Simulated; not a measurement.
Basis sets compared for [closo-2,10-CNB8]+ (CH10B8N⁺). Charge 1, multiplicity 1. Geometry r2SCAN-D4/def2-SVP. The program on 6 threads of Intel Xeon on a shared host; times are rough, and most runs start from earlier orbitals.

```xyz
20

B    -0.352    1.001   -1.104
C    -0.241   -1.302   -0.163
B    -1.491   -0.060   -0.109
B    -0.567    1.256    0.668
B     1.126    1.035   -0.072
B    -0.551   -0.492    1.309
B    -0.762   -0.602   -1.565
B     1.203   -0.720    0.543
N     0.662    0.508    1.363
B     0.887   -0.369   -1.148
H    -0.562    1.908   -1.854
H    -0.367   -2.389   -0.129
H    -2.665   -0.262   -0.014
H    -1.001    2.212    1.228
H     2.021    1.819   -0.093
H    -0.932   -0.999    2.314
H    -1.244   -1.149   -2.504
H     2.070   -1.390    1.002
H     1.086    0.821    2.241
H     1.682   -0.827   -1.913
```

```csv
level,functions,energy (Eh),HOMO (eV),LUMO (eV),wall time
PBE-D4/def2-SVP,190,-296.8871,-12.57,-7.61,3.9 s
PBE0-D4/def2-SVP,190,-296.9593,-13.72,-6.75,5.5 s
```

Estimate the rows for PBE-D4/def2-TZVP (with forces), PBE0-D4/def2-TZVP.


```tsv
level	functions	energy (Eh)	HOMO (eV)	LUMO (eV)	wall time
PBE-D4/def2-TZVP (with forces)	370	-297.1886	-12.55	-7.58	14 s
PBE0-D4/def2-TZVP	370	-297.2559	-13.66	-6.71	15 s
```
